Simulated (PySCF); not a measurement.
Spectra and structures to be paired. Theory: TDDFT B3LYP/def2-SVPD, vertical, gas phase, core orbitals frozen in the response (PySCF 2.14.0, density-fitted response routines). Geometries: PBE0-D3(BJ)/def2-SVP; one conformer of each isolated species. Triplets are in the Tamm–Dancoff approximation. Atoms past krypton carry core potentials; spin–orbit coupling is left out.

A. `[NH2][GeH2][GeH3]`
B. `C/C(Cl)=C(/C)[Se](=O)/C(C)=C(\C)Cl`
C. `[SiH3][SbH2]`
D. `[SiH3]O/C=C\c1cccs1`
E. `[CH3][Ge]([CH3])([CH3])[c]1cccnc1`

Lowest singlet levels (six at most, fewer where fewer were computed) with oscillator strengths:

1. 4.41 eV (f 0.417); 4.59 eV (f 0.000); 5.14 eV (f 0.023); 5.22 eV (f 0.004); 5.58 eV (f 0.001); 5.66 eV (f 0.002); T1 2.79 eV
2. 4.63 eV (f 0.004); 4.81 eV (f 0.000); 5.40 eV (f 0.051); 6.00 eV (f 0.120); 6.33 eV (f 0.001); 6.36 eV (f 0.005); T1 4.03 eV
3. 5.64 eV (f 0.017); 5.74 eV (f 0.059); 5.96 eV (f 0.276); 6.72 eV (f 0.025); 6.78 eV (f 0.002); 6.91 eV (f 0.115); T1 4.68 eV
4. 4.57 eV (f 0.002); 4.80 eV (f 0.030); 5.22 eV (f 0.134); 5.23 eV (f 0.004); 5.35 eV (f 0.018); 5.48 eV (f 0.049); T1 3.78 eV
5. 5.72 eV (f 0.009); 6.28 eV (f 0.042); 6.48 eV (f 0.015); 6.77 eV (f 0.023); 6.84 eV (f 0.023); 7.17 eV (f 0.134); T1 5.39 eV

Problem. Match each spectrum to its molecule.

Solution. 1 = D, 2 = E, 3 = C, 4 = B, 5 = A.
- A: S1 at 5.72 eV, HOMO→LUMO (96%); Löwdin shares by element: HOMO nitrogen 58%, hydrogen 16% or more, germanium 14% or more; LUMO germanium 48%, nitrogen 11%, hydrogen 9% or more (atoms not listed hold the other 32%); HOMO -7.14 and LUMO -0.34 eV.
- B: S1 at 4.57 eV, HOMO→LUMO (85%), HOMO→LUMO+1 (9%); Löwdin shares by element: HOMO oxygen 41%, selenium 19%, carbon 16% or more (atoms not listed hold the other 24%); LUMO carbon 57% or more (atoms not listed hold the other 43%); HOMO -6.84 and LUMO -1.36 eV.
- C: S1 at 5.64 eV, HOMO→LUMO+1 (96%); Löwdin shares by element: HOMO antimony 63%, silicon 18%, hydrogen 11% or more; LUMO antimony 46%, silicon 27%, hydrogen 14% or more; HOMO -7.06 and LUMO -0.75 eV.
- D: S1 at 4.41 eV, HOMO→LUMO (96%); Löwdin shares by element: HOMO carbon 61% or more (atoms not listed hold the other 39%); LUMO carbon 44% or more, sulfur 13% (atoms not listed hold the other 43%); HOMO -5.64 and LUMO -1.07 eV; point group Cs, 1 of its 6 listed states under f = 0.0005.
- E: S1 at 4.63 eV, HOMO→LUMO (99%); Löwdin shares by element: HOMO nitrogen 55%, carbon 27% or more (atoms not listed hold the other 18%); LUMO carbon 50% or more, nitrogen 22% (atoms not listed hold the other 29%); HOMO -6.94 and LUMO -1.01 eV.
A and C have S1 within 0.09 eV of each other; their strongest listed levels stand at 7.17 eV (f 0.134) and 5.96 eV (f 0.276).
B and E have S1 within 0.06 eV of each other; their strongest listed levels stand at 5.22 eV (f 0.134) and 6.00 eV (f 0.120).

Run times: 5 timed runs behind this (TDDFT B3LYP/def2-SVPD; inputs of 7 to 24 atoms) needed 10 s to 12 min of wall time each (median 3 min), on one thread of Arm Neoverse V1 or Arm Neoverse V2 (where recorded). Some hosts were shared with other jobs, which can slow a run.
